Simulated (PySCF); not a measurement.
In(F)3(HOMe) (CH4F3InO), SMILES CO.[F][In]([F])[F] (of its parts, which are bonded in the computed structure), neutral, multiplicity 1.

Geometry optimised at B3LYP-D3(BJ)/def2-SVP. The structure was generated by enumeration; whether it is a known compound was not checked. The def2 effective core potentials stand for the cores of In; spin–orbit coupling is left out.

The numbers are results of TDDFT-PBE/def2-SVPD in PySCF, not measurements.

Vertical excitations. Isolated molecule, no solvent.

**Question.** List the lowest excited states. (An estimate is asked for; the answer gives what the named calculation found.)

**Answer.** 
```
state  energy (eV)  λ (nm)      f                                                              main pairs
-----  -----------  ------  -----  ----------------------------------------------------------------------
S1            5.05     246  0.018                                                          HOMO→LUMO 97 %
S2            5.27     235  0.005                    HOMO−3→LUMO 44 %, HOMO−1→LUMO 35 %, HOMO−2→LUMO 16 %
S3            5.31     234  0.006                                      HOMO−4→LUMO 74 %, HOMO−3→LUMO 21 %
S4            5.34     232  0.022  HOMO−1→LUMO 40 %, HOMO−3→LUMO 24 %, HOMO−4→LUMO 18 %, HOMO−5→LUMO 16 %
S5            5.39     230  0.034                                      HOMO−2→LUMO 75 %, HOMO−1→LUMO 12 %
S6            5.44     228  0.020                                                        HOMO−5→LUMO 78 %
S7            5.78     214  0.022                                                        HOMO−6→LUMO 98 %
S8            6.56     189  0.007                                                        HOMO−9→LUMO 87 %
S9            6.85     181  0.065                                                        HOMO−7→LUMO 75 %
S10           7.00     177  0.102                                                        HOMO−8→LUMO 79 %
T1            4.78     260      0                                                          HOMO→LUMO 97 %
T2            4.90     253      0                                      HOMO−1→LUMO 60 %, HOMO−2→LUMO 37 %
T3            4.92     252      0                                      HOMO−2→LUMO 61 %, HOMO−1→LUMO 34 %
T4            4.99     248      0                                                        HOMO−3→LUMO 94 %
```
Triplets are in the Tamm–Dancoff approximation, which puts them higher than full response would, so one can lie above its singlet here.
